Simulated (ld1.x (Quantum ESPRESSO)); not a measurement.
indium (In) ultrasoft: all-electron and pseudo phase curves

| Property | Result |
| --- | --- |
| Element | In |
| Generator | ld1.x (Quantum ESPRESSO) 7.5 |
| Type | ultrasoft |
| Functional | revPBE |
| Relativity | scalar-relativistic |
| Frozen core | [Kr] 4d10 |
| Valence charge | 3 |
| Reference configuration | 5s1 5p2 |
| Partial waves | 5s (bound): rcut 2.20, rcutus 2.45 bohr; 5s channel at 1.5 Ry: rcut 2.20, rcutus 2.45 bohr; 5p (bound): rcut 1.95, rcutus 2.65 bohr; 5p channel at 0.75 Ry: rcut 1.95, rcutus 2.65 bohr; 5d channel at 0.45 Ry: rcut 1.60, rcutus 2.05 bohr; 5d channel at 2.05 Ry: rcut 1.60, rcutus 2.05 bohr |
| Local potential | all-electron potential smoothed inside 2.50 bohr (lloc = -2) |
| Core correction | none |
| Augmentation charge | PSQ, inside the norm-conserving radii |

The phase is arctan(r·u′/u) with u = r·R(r), unwrapped; energies in Ry, scanned from -3 to 5 Ry. A pole is an energy at which the radial function vanishes at the test radius. The pseudo phase is shifted by a multiple of π to meet the all-electron one at the reference energy, and phase errors are pseudo minus all-electron; the curves can meet again beyond the range given. Levels narrower than the energy grid can be missing from the lists of poles.

```tsv
channel	radius (bohr)	reference energy (Ry)	poles, all-electron	poles, pseudo	unbroken range about the reference energy with phases within 0.05 rad	phase error 1 Ry above the reference energy (rad)
s	2.90	-0.67	0.32	0.32	the whole range	-0.000
p	2.90	-0.23	1.38	1.38	below 3.6	-0.000
d	2.90	0.45	-1.43, 3.34	-1.36, 3.35	above -1.3	+0.000
```

Note: ghost state, extra bound levels that the all-electron valence spectrum of the same l lacks: d at -19.2 eV. A true bound ghost makes a file unfit for plane-wave use.

Phases in the p channel:

```
E (Ry)  all-electron  pseudo
 -3.00         1.347   1.347
 -2.52         1.320   1.320
 -2.04         1.281   1.281
 -1.56         1.218   1.217
 -1.08         1.094   1.094
 -0.60         0.753   0.753
 -0.12        -0.450  -0.450
  0.36        -1.238  -1.238
  0.84        -1.458  -1.458
  1.32        -1.560  -1.560
  1.80        -1.629  -1.629
  2.28        -1.688  -1.690
  2.76        -1.756  -1.760
  3.24        -1.853  -1.870
  3.72        -2.044  -2.125
  4.20        -2.627  -3.145
  4.68        -3.852  -4.224
```

Timing: the calculation behind this needed 2.8 s (wall time) on one thread (processor not recorded).
